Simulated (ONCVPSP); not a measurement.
## manganese (Mn): ONCV pseudisation with PBE, fully relativistic reference atom.

- Element: Mn (Z = 25)
- Generator: ONCVPSP 4.0.1
- Type: optimised norm-conserving Vanderbilt (ONCV)
- Functional: PBE
- Relativity: fully relativistic
- Frozen core: [Ar]
- Valence charge: 7
- Reference configuration: 3d6 4s1
- Partial waves: 4s: rc 2.25 bohr, ncon 4, nbas 7, qcut 2.6 1/bohr, 2 projectors, debl 3.9 Ha; p scattering state at 0.07 Ha: rc 1.85 bohr, ncon 4, nbas 7, qcut 3.7 1/bohr, 2 projectors, debl 2.3 Ha; 3d: rc 1.00 bohr, ncon 4, nbas 8, qcut 11.1 1/bohr, 2 projectors, debl 3.5 Ha
- Local potential: polynomial inside 0.80 bohr (lpopt 5, dvloc0 4 Ha)
- Core correction: Teter function, fcfact 3.25, rcfact 1.15

Open shells are filled in proportion to 2j + 1.

(1) Is a potential produced?

## Answers

(1) No. ONCVPSP 4.0.1 stopped with "optimize: ERROR ps0norm > uunorm, code will stop": the continuity conditions at rc already need more norm inside rc than the all-electron wave has, so norm conservation cannot be met. It happened in the p channel.

Time and hardware: the ONCVPSP run behind this lasted 1 s of wall time on one thread (processor not recorded).
